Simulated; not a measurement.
`BO[SiH](S)Cl` + CH₃OH → `CO[SiH](S)Cl` + `BO`  (ligand exchange at the Si–O bond)

Computed with an electronic-structure code on PBE0-D4/def2-TZVP structures; ΔE is electronic, products minus reactants. CCSD(T)/CBS adds triple-zeta CCSD(T) − MP2 to the extrapolated MP2 energy (def2 sets, frozen cores). This one scheme is used for every species. Functionals use def2-TZVPP. Each species was taken in one conformer, which may not be the lowest.

`BO[SiH](S)Cl`:

Cartesian coordinates in Å:
```
B -1.718 -0.793 0.582
O -0.765 0.166 0.576
Si 0.514 0.609 -0.340
S 2.203 0.278 0.888
Cl 0.621 -0.479 -2.069
H -1.764 -1.601 -0.303
H -2.496 -0.789 1.492
H 0.340 2.018 -0.732
H 3.066 0.592 -0.094
```

CH₃OH:

```xyz
6

C     0.113   -0.338   -0.009
O    -0.131    0.962   -0.496
H     0.589   -0.897   -0.815
H    -0.810   -0.861    0.269
H     0.791   -0.341    0.854
H    -0.552    1.473    0.198
```

`CO[SiH](S)Cl`:

Cartesian coordinates in Å:
```
C 0.833 -0.453 1.279
O 0.576 0.598 0.368
Si -0.755 0.695 -0.561
S -1.032 -1.014 -1.791
Cl -0.497 2.392 -1.660
H 0.799 -1.427 0.780
H 0.108 -0.450 2.099
H 1.830 -0.299 1.692
H -1.997 0.803 0.234
H 0.135 -0.845 -2.439
```

`BO`:

```xyz
5

B     0.259    0.330   -0.029
O    -0.656   -0.562   -0.457
H     0.610    1.161   -0.815
H     0.690    0.277    1.091
H    -0.904   -1.207    0.210
```

Problem. Is it downhill or uphill in electronic energy at CCSD(T)/CBS, and by how much? (Best estimate.)

Solution. The program gave: Downhill: ΔE = -12.0 kJ/mol.

Problem. What do these levels give: B2PLYP, HF/def2-TZVPP, MP2/def2-TZVPP, CCSD(T)/def2-TZVPP, HF/def2-QZVPP, HF/CBS(def2)? (Estimate.)

Solution. The program gave: B2PLYP -13.0, HF/def2-TZVPP -5.3, MP2/def2-TZVPP -14.4, CCSD(T)/def2-TZVPP -13.4, HF/def2-QZVPP -4.6, HF/CBS(def2) -4.5 kJ/mol.

Largest T1 diagnostic among the species: 0.014.

In def2-TZVPP, CCSD(T) changes the Hartree–Fock value by −8.1 kJ/mol (the triples alone add −1.6 kJ/mol) and MP2 changes it by −9.1 kJ/mol.

Wall-clock times of runs on species here (5 to 10 atoms): PBE0-D4/def2-TZVPP single point (4 runs), 0.65 to 6.5 s each on 2 to 4 threads; CCSD(T)/def2-TZVPP single point (4 runs), 2.5 to 30 s each on 2 to 4 threads, plus one NVIDIA H100 GPU for one of the runs; MP2/def2-QZVPP single point (2 runs), 6.5 to 21 s each on 2 to 4 threads, plus one NVIDIA H100 GPU for one of the runs; CCSD(T)/def2-QZVPP single point (2 runs), 37 to 87 s each on 2 threads. They ran on AMD EPYC 7R13 or AMD EPYC 9R45 (where recorded). Some hosts and some GPUs were shared with other jobs. The program was a development build.
